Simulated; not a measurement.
Reactions of CH4ClISi, SMILES `C[SiH](Cl)I`.

Program: an electronic-structure code. Geometries: PBE0-D4/def2-TZVP. ΔE: electronic, gas phase. CBS: MP2 limit from def2 TZ/QZ plus the TZ coupled-cluster correction, frozen cores. Functionals use def2-TZVPP. B3LYP here is the variant with VWN-RPA as its local correlation; programs differ in this. Elements past krypton have def2 core potentials. For I, Sn outer-core shells are correlated without core-valence functions, which leaves a few kJ/mol of doubt a bond. One conformer a species, not always the lowest.

```json
{"reaction": "`C[SiH](Cl)I` + `[OH][SnH2][SH]` → `C[O][SnH2][SH]` + `Cl[SiH2]I`", "CCSD(T)/CBS(def2) (kJ/mol)": "121"}
{"reaction": "`C[SiH](Cl)I` + `[SiH3][Al]1[CH2][SiH2]1` → `C[SiH]([SiH3])I` + `[Cl][Al]1[CH2][SiH2]1`", "CCSD(T)/CBS(def2) (kJ/mol)": "-50"}
{"reaction": "`C[SiH](Cl)I` + `C=CCN` → `C[SiH](N)Cl` + `C=CCI`", "CCSD(T)/CBS(def2) (kJ/mol)": "?"}
{"reaction": "`C[SiH](Cl)I` + `O=C=[N][Al]([Cl])[Cl]` → `C[SiH](Cl)N=C=O` + `[Cl][Al]([Cl])[I]`", "CCSD(T)/CBS(def2) (kJ/mol)": "-20"}
{"reaction": "`C[SiH](Cl)I` + `[OH][Sn][F]` → `C[O][Sn][F]` + `Cl[SiH2]I`", "CCSD(T)/CBS(def2) (kJ/mol)": "104"}
```

Question: Fill in the missing values. (Estimate.)

Answer: the program gave: `C[SiH](Cl)I` + `C=CCN` → `C[SiH](N)Cl` + `C=CCI`: -20.5 kJ/mol.

Largest T1 diagnostic: 0.018, for `[OH][Sn][F]`.

Wall times of runs on species here (4 to 11 atoms): PBE0-D4/def2-TZVPP single point (15 runs), 0.7 to 6 s each on 2 to 4 threads; PBE0-D4/def2-TZVP vibrational analysis (12 runs), 15 s to 4.2 min each on 2 to 4 threads, plus one NVIDIA H100 GPU for one of the runs. They ran on various AMD EPYC and Arm Neoverse processors (where recorded). Some hosts and some GPUs were shared with other jobs. The program was a development build.
